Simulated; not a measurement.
All-electron atom: Fm in [Rn] 5f12 7s2. Method: Dirac Kohn-Sham, PBE, spin-unpolarised, spherical densities, finite nucleus; open shells are shared between the two j in proportion to 2j + 1; Fermi nuclear charge, rms radius 5.89 fm (estimated from 0.836 A^(1/3) + 0.57 fm); computed with a radial shooting solver on a logarithmic mesh with Libxc functionals.

Unscreened Slater integrals over Kohn-Sham orbitals (cm^-1). Large and small components are both included.

\begin{tabular}{lr}
integral & value \\ \hline
F0(5f7/2,5f7/2) & 175910 \\
F2(5f7/2,5f7/2) & 85352 \\
F4(5f7/2,5f7/2) & 55249 \\
F6(5f7/2,5f7/2) & 40418 \\
F0(5f7/2,7s1/2) & 65973 \\
G3(5f7/2,7s1/2) & 3382.6 \\
F0(5f7/2,5f5/2) & 179430 \\
F2(5f7/2,5f5/2) & 87298 \\
F4(5f7/2,5f5/2) & 56586 \\
G2(5f7/2,5f5/2) & 87144 \\
G4(5f7/2,5f5/2) & 56508 \\
G6(5f7/2,5f5/2) & 41371 \\
F0(5f7/2,6p3/2) & 133580 \\
F2(5f7/2,6p3/2) & 55993 \\
G2(5f7/2,6p3/2) & 35658 \\
G4(5f7/2,6p3/2) & 26119 \\
F0(7s1/2,7s1/2) & 51474 \\
F0(7s1/2,5f5/2) & 66181 \\
G3(7s1/2,5f5/2) & 3030.6 \\
F0(7s1/2,6p3/2) & 63978 \\
G1(7s1/2,6p3/2) & 7617.1 \\
F0(5f5/2,5f5/2) & 183120 \\
F2(5f5/2,5f5/2) & 89438 \\
F4(5f5/2,5f5/2) & 58077 \\
F0(5f5/2,6p3/2) & 135080 \\
F2(5f5/2,6p3/2) & 55481 \\
G2(5f5/2,6p3/2) & 33865 \\
G4(5f5/2,6p3/2) & 25042 \\
F0(6p3/2,6p3/2) & 116670 \\
F2(6p3/2,6p3/2) & 63232 \\
\end{tabular}

The run behind this took 0.28 s of wall time on one thread (processor not recorded).
